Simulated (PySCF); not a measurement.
# Electronic absorption of C6HF5

Species: C₆HF₅.
InChI=1S/C6HF5/c7-2-1-3(8)5(10)6(11)4(2)9/h1H

Computed with PySCF 2.14.0, density-fitted response routines, TDDFT CAM-B3LYP/def2-SVPD, vertical, gas phase, core orbitals frozen in the response. Geometry: GFN2-xTB; no solvent, vibrations or thermal averaging.

**Question.** Predict the UV-vis stick spectrum at this level.

**Answer.** 

```csv
state,λ (nm),E (eV),f,symmetry,"main configurations (H = HOMO, L = LUMO)"
S1,229.5,5.40,0.013,B1 or B2,"H→L (67%), H-1→L+1 (32%)"
S2,207.1,5.99,0.0000,–,H→L+2 (94%)
S3,198.8,6.24,0.0000,–,"H-1→L (51%), H→L+1 (48%)"
S4,197.0,6.29,0.0016,–,H-1→L+2 (93%)
S5,173.2,7.16,0.603,A1,"H→L+1 (50%), H-1→L (47%)"
S6,172.5,7.19,0.582,B1 or B2,"H-1→L+1 (66%), H→L (31%)"
S7,165.4,7.50,0.014,B1 or B2,H→L+3 (84%)
S8,157.7,7.86,0.0000,–,"H→L+4 (78%), H→L+7 (10%)"
```

Triplets, Tamm–Dancoff:

```
state  E (eV)  λ (nm)  main configurations (H = HOMO, L = LUMO)
   T1    4.06   305.3                  H→L+1 (50%), H-1→L (46%)
   T2    4.61   268.9                                 H→L (92%)
   T3    4.79   258.6                  H-1→L (51%), H→L+1 (48%)
```

The lowest singlet comes at 230 nm (521 kJ/mol) in the ultraviolet; it is weak; its leading configuration is HOMO→LUMO (67%). The strongest level in the table is S5 at 7.16 eV (173 nm, f = 0.603). Löwdin shares by element: HOMO carbon 64% or more (atoms not listed hold the other 36%); LUMO carbon 66% or more (atoms not listed hold the other 34%). Orbital energies (eV): HOMO-3 -13.03, HOMO-2 -12.30, HOMO-1 -9.52, HOMO -9.16, LUMO -0.21, LUMO+1 0.15, LUMO+2 0.26. The oscillator strengths of these states sum to 1.214; summed over the whole spectrum of an exact calculation they would give the number of electrons, 82 (Thomas–Reiche–Kuhn). The listed states span 2.46 eV, and the widest gap between neighbours is 0.87 eV (S4 to S5). No computed singlet lies in the visible range (380 to 750 nm); the lowest, at 230 nm, stands 2.14 eV above its violet end (3.26 eV). Symmetry labels in C2v follow from the direction of the transition dipole and are given only for states with f of 0.002 or more; B1 and B2 swap with the choice of axes. Singlets were solved by full linear response, triplets in the Tamm–Dancoff approximation.

Hardware: an x86-64 server with one thread (shared host). Cost: 44 s.
